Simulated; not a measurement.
Molecule: sulfur dioxide, SO₂ (charge 0, singlet). 
Structure (B3LYP-D3(BJ)/def2-TZVP minimum search):
SMILES: O=[S+][O-]
```xyz
3

S      0.0030    -0.0061     0.3657
O      0.0167     1.2445    -0.3451
O     -0.0228    -1.2322    -0.3863
```
Charge 0, spin multiplicity 1.

Quantity: vertical electron affinity (to the doublet state of charge -1; a negative value means that the extra electron is unbound and the number depends on the basis; each state is the SCF solution reached for its spin; for the singlet the Hartree-Fock reference is unstable and T1 is 0.021), in eV. Cores are frozen in MP2, double hybrids, RPA and coupled cluster. Open shells: UHF or UKS. Spin-orbit coupling is left out. No relativistic terms. Anions need diffuse functions: plain sets have none, and the def2-D sets add few, on some elements no p functions. CBS marks a two-point X^-3 extrapolation of the correlation energy; Hartree-Fock from the larger set. [CCSD(T)-MP2]/basis is that difference in the basis named.

```csv
level,program,vertical electron affinity (eV),minus last row
HF/aug-cc-pV(T+d)Z,unnamed code,0.89,0.05
SVWN5/def2-TZVPD,unnamed code,0.94,0.10
BHLYP/def2-TZVPD,unnamed code,1.17,0.33
CAM-B3LYP/def2-TZVPD,unnamed code,1.14,0.30
wB97X/def2-TZVPD,unnamed code,1.03,0.19
SCS-MP2/aug-cc-pV(D+d)Z,unnamed code,0.38,-0.46
CCSD(T)/aug-cc-pV(D+d)Z,unnamed code,0.57,-0.27
CCSD(T)/aug-cc-pV(T+d)Z,unnamed code,0.75,-0.09
"RI-MP2/CBS(aug-cc-pV(T+d)Z,aug-cc-pV(Q+d)Z)+[CCSD(T)-MP2]/aug-cc-pV(D+d)Z",unnamed code,0.82,-0.02
"RI-MP2/CBS(aug-cc-pV(T+d)Z,aug-cc-pV(Q+d)Z)+[CCSD(T)-MP2]/aug-cc-pV(T+d)Z",unnamed code,0.84,0.00
```
